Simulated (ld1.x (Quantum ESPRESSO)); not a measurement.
## Np (Z = 93): variants of one TM potential

Base potential:

```
Element                 : Np
Generator               : ld1.x (Quantum ESPRESSO) 7.5
Type                    : norm-conserving Troullier–Martins (Kleinman–Bylander form)
Functional              : PBE
Relativity              : scalar-relativistic
Frozen core             : [Xe] 4f14 5d10 6s2
Valence charge          : 13
Reference configuration : 5f4 6p6 6d1 7s2 7p0
Partial waves           : 7s (bound): rc 3.30 bohr; 6p (bound): rc 2.00 bohr; 6d (bound): rc 2.60 bohr; 5f (bound): rc 1.35 bohr
Local potential         : all-electron potential smoothed inside 1.20 bohr (lloc = -1)
Core correction         : a·sin(br)/r model core inside 1.00 bohr
```

All-electron outer shells of the reference configuration (PBE, scalar-relativistic, ld1.x):

```json
{"shell": "5d", "level (eV)": "-104.66", "outermost node (bohr)": "0.42", "outermost maximum (bohr)": "0.78"}
{"shell": "6s", "level (eV)": "-49.96", "outermost node (bohr)": "0.76", "outermost maximum (bohr)": "1.32"}
{"shell": "6p", "level (eV)": "-23.99", "outermost node (bohr)": "0.87", "outermost maximum (bohr)": "1.58"}
{"shell": "7s", "level (eV)": "-4.30", "outermost node (bohr)": "1.71", "outermost maximum (bohr)": "3.42"}
{"shell": "5f", "level (eV)": "-4.27", "outermost node (bohr)": "0.43", "outermost maximum (bohr)": "1.02"}
{"shell": "6d", "level (eV)": "-2.26", "outermost node (bohr)": "1.05", "outermost maximum (bohr)": "2.35"}
{"shell": "7p", "level (eV)": "-1.14", "outermost node (bohr)": "2.17", "outermost maximum (bohr)": "4.92"}
```

Cutoffs, loose and tight: the cutoffs (Ry, on a coarse ladder) from which the occupation-weighted sum of valence levels, in a spherical-Bessel basis at the reference potential, stays within 10 and 1 mRy of its value at 400 Ry. They do not see the model core or the augmentation charge, which bear on the density cutoff. Test errors are all-electron minus pseudo excitation energies from the reference, over the configurations 5f4 6p6 6d1 7s1 7p0; 5f4 6p6 6d1 7s0 7p0; 5f4 6p6 6d0 7s0 7p0; 5f4 6p6 6d0 7s2 7p0; 5f3 6p6 6d2 7s2 7p0; 5f3 6p6 6d2 7s1 7p0; 5f3 6p6 6d0 7s0 7p0. A dash means not determined; rows that change the core or the reference have their own tests. The largest error is taken over the tests solved by every variant that gives reliable tests at all: 5f3 6p6 6d0 7s0 7p0; 5f4 6p6 6d0 7s0 7p0; 5f4 6p6 6d0 7s2 7p0; 5f4 6p6 6d1 7s1 7p0.

A true bound ghost makes a file unfit for plane-wave use even where its test errors are small: the radial tests pick states by their node count and pass the ghost by. Where a test does run into it, the solver fails or the error is huge.

| change | outcome | cutoff, loose | cutoff, tight | bound ghosts | largest test error (meV) |
| --- | --- | --- | --- | --- | --- |
| base | generated | 120 Ry | 140 Ry | s, p, d | +123 |
| wave 5f (bound): rc 1.35 bohr becomes 5f (bound): rc 1.10 bohr | generated | 160 Ry | 180 Ry | s, p, d | +124 |
| local potential all-electron potential smoothed inside 3.96 bohr (lloc = -1) | generated | 120 Ry | 140 Ry | none | -158 |
| core correction a·sin(br)/r model core inside 0.98 bohr | generated | 120 Ry | 140 Ry | s, p, d | +123 |
| type ultrasoft; waves now 7s (bound): rcut 2.85, rcutus 3.30 bohr; 7s channel at 0.05 Ry: rcut 2.85, rcutus 3.30 bohr; 6p (bound): rc 2.00 bohr; 7p (bound): rc 2.00 bohr; 6d (bound): rcut 2.25, rcutus 2.60 bohr; 6d channel at 0.3 Ry: rcut 2.25, rcutus 2.60 bohr; 5f (bound): rcut 1.15, rcutus 1.35 bohr; 5f channel at 0.25 Ry: rcut 1.15, rcutus 1.35 bohr; local potential all-electron potential smoothed inside 3.00 bohr (lloc = -1); augmentation PSQ, inside the norm-conserving radii | failed: chargeps: negative rho | – | – | – | – |
| wave 6d (bound): rc 2.60 bohr becomes 6d (bound): rc 2.06 bohr | generated | 120 Ry | 140 Ry | s, p, d | +125 |
| functional PBEsol | generated | 120 Ry | 140 Ry | s, p, d | +124 |

Cost: 7 timed runs behind this (1 unconverged or failed) lasted 0.82 to 3.6 s of wall time each (median 3.1 s), on one thread (processor not recorded).
